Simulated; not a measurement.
Species: Rn64+. Configuration: [Ar] 3d4 (the NIST ground configuration). Calculated with a radial shooting solver on a logarithmic mesh with Libxc functionals: Dirac Kohn-Sham, LB94 model potential, spin-unpolarised, spherical densities, finite nucleus; open shells fill j = l - 1/2 first; Fermi nuclear charge, rms radius 5.6915 fm.

Unscreened Slater integrals over Kohn-Sham orbitals (hartree). Large and small components are both included. Empty in this configuration: 3d5/2.

| integral | value |
|---|---|
| F0(3d3/2,3d3/2) | 6.5832 |
| F2(3d3/2,3d3/2) | 3.3681 |
| F0(3d3/2,3p3/2) | 5.9596 |
| F2(3d3/2,3p3/2) | 2.7839 |
| G1(3d3/2,3p3/2) | 2.8124 |
| G3(3d3/2,3p3/2) | 1.9022 |
| F0(3d3/2,3p1/2) | 6.3050 |
| G1(3d3/2,3p1/2) | 3.3879 |
| F0(3d3/2,3s1/2) | 6.0678 |
| G2(3d3/2,3s1/2) | 2.3719 |
| F0(3d3/2,3d5/2) | 6.4757 |
| F2(3d3/2,3d5/2) | 3.3304 |
| G2(3d3/2,3d5/2) | 3.2387 |
| G4(3d3/2,3d5/2) | 2.0949 |
| F0(3p3/2,3p3/2) | 5.6011 |
| F2(3p3/2,3p3/2) | 2.7770 |
| F0(3p3/2,3p1/2) | 5.8639 |
| G2(3p3/2,3p1/2) | 2.7604 |
| F0(3p3/2,3s1/2) | 5.6787 |
| G1(3p3/2,3s1/2) | 3.6634 |
| F0(3p3/2,3d5/2) | 5.8820 |
| F2(3p3/2,3d5/2) | 2.7991 |
| G1(3p3/2,3d5/2) | 2.8920 |
| G3(3p3/2,3d5/2) | 1.9573 |
| F0(3p1/2,3p1/2) | 6.1876 |
| F0(3p1/2,3s1/2) | 5.9559 |
| G1(3p1/2,3s1/2) | 3.6607 |
| F0(3p1/2,3d5/2) | 6.2114 |
| G3(3p1/2,3d5/2) | 2.2083 |
| F0(3s1/2,3s1/2) | 5.7735 |
| F0(3s1/2,3d5/2) | 5.9876 |
| G2(3s1/2,3d5/2) | 2.4185 |
| F0(3d5/2,3d5/2) | 6.3754 |
| F2(3d5/2,3d5/2) | 3.3012 |
| F4(3d5/2,3d5/2) | 2.1367 |

The run behind this took 0.13 s of wall time on one thread (processor not recorded).
